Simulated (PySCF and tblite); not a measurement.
Results of a calculation; reference values are marked as such.
C7H15B, numbered as in [CH3:1][CH2:2][B:3]1[CH2:4][CH2:5][CH2:6][CH2:7][CH2:8]1.

Search: ETKDG and KDG, UFF, GFN2-xTB, 90 starts; geometries at PBE0-D3(BJ)/def2-SVP. Weights use B3LYP-D3(BJ)/def2-SVPD (IEF-PCM, chloroform) energies plus GFN2-xTB zero-point and thermal terms (modes under about 100 cm⁻¹ blended into free rotors). Symmetry numbers and mirror images are counted. Conformers within 3 kcal/mol (GFN2-xTB free energy) were kept, 6 at most. Couplings: B3LYP/pcSseg-1 with pcJ-1 on H, B (gas phase; spin-dipole term only for pairs with B, N, F, Si or P). Couplings are for ¹¹B, ¹H; a prime marks the second kind of pair between the same two sets of atoms. Run with PySCF (density fitting) and tblite.

Torsions listed: C1–C2–B3–C4. The 6-ring runs over atoms 3–4–5–6–7–8. Of a mirror pair one member is shown.

| conformer | shape | weight % |
| --- | --- | --- |
| 1 | 6-ring flattened chair (ring torsions 42, -60, 59, -41, 25, -26°); 162° | 86.8 |
| 2 | 6-ring flattened chair (ring torsions -41, 59, -60, 41, -24, 24°); 91° | 12.9 |
| 3 | 6-ring twist-boat (ring torsions -56, 36, 21, -57, 36, 19°); 10° | 0.3 |

Problem. Give the couplings in each conformer and the averages at 298.15 K (pairs that fast motion interchanges averaged).

Solution. 
```json
{"coupling": "³J(H1,B3)", "pairs": "3", "1": "4.6", "2": "4.7", "3": "4.8", "average (Hz)": "4.6"}
{"coupling": "²J(H2,B3)", "pairs": "2", "1": "-5.5", "2": "-5.2", "3": "-5.3", "average (Hz)": "-5.4"}
{"coupling": "²J(B3,H4)", "pairs": "4", "1": "-5.2", "2": "-5.1", "3": "-4.5", "average (Hz)": "-5.2"}
{"coupling": "³J(B3,H5)", "pairs": "4", "1": "3.9", "2": "3.9", "3": "5.2", "average (Hz)": "3.9"}
{"coupling": "²J(H1,H1)", "pairs": "3", "1": "-14.3", "2": "-14.4", "3": "-14.3", "average (Hz)": "-14.3"}
{"coupling": "³J(H1,H2)", "pairs": "6", "1": "8.3", "2": "9.3", "3": "8.4", "average (Hz)": "8.5"}
{"coupling": "²J(H2,H2)", "pairs": "1", "1": "-21.3", "2": "-10.7", "3": "-22.2", "average (Hz)": "-20.0"}
{"coupling": "⁴J(H2,H4)", "pairs": "4", "1": "1.4", "2": "0.5", "3": "1.1", "average (Hz)": "1.3"}
{"coupling": "⁴J(H2,H4′)", "pairs": "4", "1": "2.1", "2": "0.4", "3": "2.3", "average (Hz)": "1.9"}
{"coupling": "²J(H4,H4)", "pairs": "2", "1": "-20.3", "2": "-20.3", "3": "-19.5", "average (Hz)": "-20.3"}
{"coupling": "³J(H4,H5)", "pairs": "4", "1": "8.4", "2": "8.3", "3": "10.3", "average (Hz)": "8.4"}
{"coupling": "³J(H4,H5′)", "pairs": "4", "1": "6.7", "2": "6.8", "3": "4.8", "average (Hz)": "6.7"}
{"coupling": "⁴J(H4,H6)", "pairs": "4", "1": "-0.5", "2": "-0.5", "3": "-0.7", "average (Hz)": "-0.5"}
{"coupling": "⁴J(H4,H6′)", "pairs": "4", "1": "0.9", "2": "0.9", "3": "0.4", "average (Hz)": "0.9"}
{"coupling": "⁴J(H4,H8)", "pairs": "2", "1": "4.2", "2": "4.3", "3": "1.3", "average (Hz)": "4.2"}
{"coupling": "²J(H5,H5)", "pairs": "2", "1": "-15.0", "2": "-15.0", "3": "-15.2", "average (Hz)": "-15.0"}
{"coupling": "³J(H5,H6)", "pairs": "4", "1": "3.5", "2": "3.5", "3": "10.8", "average (Hz)": "3.5"}
{"coupling": "³J(H5,H6′)", "pairs": "4", "1": "9.1", "2": "9.1", "3": "6.4", "average (Hz)": "9.1"}
{"coupling": "⁴J(H5,H7)", "pairs": "2", "1": "0.6", "2": "0.6", "3": "-0.6", "average (Hz)": "0.6"}
{"coupling": "²J(H6,H6)", "pairs": "1", "1": "-15.1", "2": "-15.1", "3": "-15.9", "average (Hz)": "-15.1"}
```

Only couplings over up to 4 bonds are listed; longer-range ones, if any, are left out.

The calculation behind this (23 atoms in its input) took 23 min of wall time on one thread of Intel Xeon at 2.5 GHz. The host was shared with other jobs, which can slow a run.
